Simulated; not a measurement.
Values are calculated unless marked as measured or tabulated.
All-electron atom: the radon ion Rn12+ in [Xe] 4f14 5d6 (the NIST ground configuration). Code: a radial shooting solver on a logarithmic mesh with Libxc functionals. Model: scalar-relativistic Kohn-Sham, LDA (Slater exchange, VWN5 correlation), spin-polarised, spherical densities, finite nucleus; open shells are filled with parallel spins first (spin-orbit coupling, left out, can overturn this in heavy ions); Fermi nuclear charge, rms radius 5.6915 fm.

Normalised radial functions P(r) = r R(r), r in bohr:

| r | 5p up | 5d down |
|---|---|---|
| 0.001511 | 0.0077 | 0.0001 |
| 0.002272 | 0.0149 | 0.0002 |
| 0.003417 | 0.0285 | 0.0005 |
| 0.005138 | 0.0536 | 0.0014 |
| 0.007726 | 0.0980 | 0.0041 |
| 0.01162 | 0.1698 | 0.0117 |
| 0.01747 | 0.2679 | 0.0318 |
| 0.02628 | 0.3586 | 0.0805 |
| 0.03951 | 0.3448 | 0.1808 |
| 0.0599 | 0.0861 | 0.3400 |
| 0.09007 | -0.3579 | 0.4562 |
| 0.1355 | -0.4808 | 0.2890 |
| 0.2037 | 0.1848 | -0.2729 |
| 0.3063 | 0.7524 | -0.6585 |
| 0.4606 | -0.0867 | -0.0815 |
| 0.6927 | -1.2333 | 0.9486 |
| 1.042 | -1.0063 | 1.1107 |
| 1.567 | -0.2588 | 0.4686 |
| 2.356 | -0.0164 | 0.0613 |

5p up: eigenvalue -323.22 eV, 3 radial nodes at r = 0.0652, 0.187, 0.449 bohr, <r> = 0.839 bohr, 90 % of the charge inside 1.19 bohr. 5d down: eigenvalue -230.97 eV, 2 radial nodes at r = 0.171, 0.475 bohr, <r> = 0.971 bohr, 90 % of the charge inside 1.40 bohr.

The run behind this took 0.28 s on one thread (processor not recorded).
